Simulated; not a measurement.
Start from `CC[AsH]OC` and change one atom or group to get `CO[AsH][SiH3]`.

PBE0-D4/def2-TZVP geometries, multiplicity 1. Each molecule was computed in one conformer, which needn't be the lowest.

Scalar relativity is left out up to krypton.

```
                                          property  `CC[AsH]OC`
size of the dipole moment (ωB97M-V/def2-TZVPP) / D         0.52
                LUMO energy (PBE0/def2-TZVPP) / eV         0.00
             HOMO–LUMO gap (B3LYP/def2-TZVPP) / eV         6.39
             LUMO energy (ωB97M-V/def2-TZVPP) / eV         1.90
               HOMO energy (B3LYP/def2-TZVPP) / eV        -6.63
             HOMO energy (ωB97M-V/def2-TZVPP) / eV        -9.02
```

**Question.** Give the same properties after the change, and the shifts. (Estimate.)

**Answer.** The calculation gave: 
```csv
property,`CO[AsH][SiH3]`,shift
size of the dipole moment (ωB97M-V/def2-TZVPP) / D,0.73,0.21
LUMO energy (PBE0/def2-TZVPP) / eV,-0.72,-0.72
HOMO–LUMO gap (B3LYP/def2-TZVPP) / eV,5.88,-0.51
LUMO energy (ωB97M-V/def2-TZVPP) / eV,1.20,-0.70
HOMO energy (B3LYP/def2-TZVPP) / eV,-6.80,-0.17
HOMO energy (ωB97M-V/def2-TZVPP) / eV,-9.14,-0.12
```

With PBE0 the HOMO falls by 0.19 eV and the LUMO falls by 0.72 eV, so the gap narrows by about 0.53 eV. PBE moves the HOMO by -0.21 eV and ωB97M-V by -0.12 eV. The zero-point energy changes by -107.5 kJ/mol with -9 modes. Dipoles are sizes alone; their direction can turn.

Positive LUMOs are unbound, so they and the gaps depend on the basis.

B3LYP here is the variant with VWN-RPA as its local correlation; programs differ in this.

Wall-clock times of runs on species here (11 to 14 atoms): PBE0-D4/def2-TZVPP single point (2 runs), 8 to 19 s each on 2 threads, plus one NVIDIA H100 GPU for one of the runs; PBE0-D4/def2-TZVP vibrational analysis (2 runs), 1.8 to 13 min each on 2 threads, plus one NVIDIA H100 GPU for one of the runs. The processor wasn't recorded. Some GPUs were shared, so the times are rough. The program was a development build.
